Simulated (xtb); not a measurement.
xtb input (GFN2-xTB):

```bash
xtb mol.xyz --gfn 2 --ohess tight --chrg -1 --uhf 1
```
mol.xyz:
```
3

Sn     0.00036176     0.00126654     0.03701348
O      1.36474538     0.28028172    -1.07802427
O     -1.33534413    -0.23970697     1.05220438
```

End of the output:

```
   ------------------------------------------------------------------------
    298.15    0.474223E-02    0.761176E-02    0.316473E-01   -0.240355E-01
   ------------------------------------------------------------------------

         :::::::::::::::::::::::::::::::::::::::::::::::::::::
         ::                  THERMODYNAMIC                  ::
         :::::::::::::::::::::::::::::::::::::::::::::::::::::
         :: total free energy         -10.425922780768 Eh   ::
         ::.................................................::
         :: total energy              -10.401887268932 Eh   ::
         :: zero point energy           0.002869526570 Eh   ::
         :: G(RRHO) w/o ZPVE           -0.026905038406 Eh   ::
         :: G(RRHO) contrib.           -0.024035511836 Eh   ::
         :::::::::::::::::::::::::::::::::::::::::::::::::::::

optimized geometry written to: xtbopt.xyz

           -------------------------------------------------
          | TOTAL ENERGY              -10.401887268932 Eh   |
          | TOTAL ENTHALPY            -10.394275511926 Eh   |
          | TOTAL FREE ENERGY         -10.425922780768 Eh   |
          | GRADIENT NORM               0.000030861865 Eh/α |
          | HOMO-LUMO GAP               3.534984426259 eV   |
           -------------------------------------------------

------------------------------------------------------------------------
------------------------------------------------------------------------
 total:
 SCF:
 ANC optimizer:
 analytical hessian:
```
